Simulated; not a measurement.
Results of a calculation; reference values are marked as such.
Question: Md LXXVII, configuration [Ar] 3d7. Code: a radial shooting solver on a logarithmic mesh with Libxc functionals. Model: scalar-relativistic Kohn-Sham, SCAN, spin-polarised, spherical densities, finite nucleus; open shells are filled with parallel spins first (spin-orbit coupling, left out, can overturn this in heavy ions); meta-GGA in the generalised Kohn-Sham scheme; Fermi nuclear charge, rms radius 5.89 fm (estimated from 0.836 A^(1/3) + 0.57 fm). Some entries of the table are withheld. Estimate them.

orbital  occ.  eigenvalue (eV)  <r> (bohr)
1s up       1        -152282.5     0.01180
1s down     1        -152281.8     0.01180
2s up       1        -34237.58     0.04931
2s down     1        -34217.80     0.04929
2p up       3              (1)     0.04727
2p down     3              (2)     0.04724
3s up       1        -12762.35      0.1244
3s down     1        -12730.30      0.1245
3p up       3        -11169.37      0.1292
3p down     3        -11139.15      0.1293
3d up       5        -10086.18         (3)
3d down     2        -10049.74         (4)

Answer: 
(1) 2p up eigenvalue (eV): -28547.84
(2) 2p down eigenvalue (eV): -28529.04
(3) 3d up <r> (bohr): 0.1169
(4) 3d down <r> (bohr): 0.1171

The calculation behind this took 0.14 s of wall time on one thread (processor not recorded).
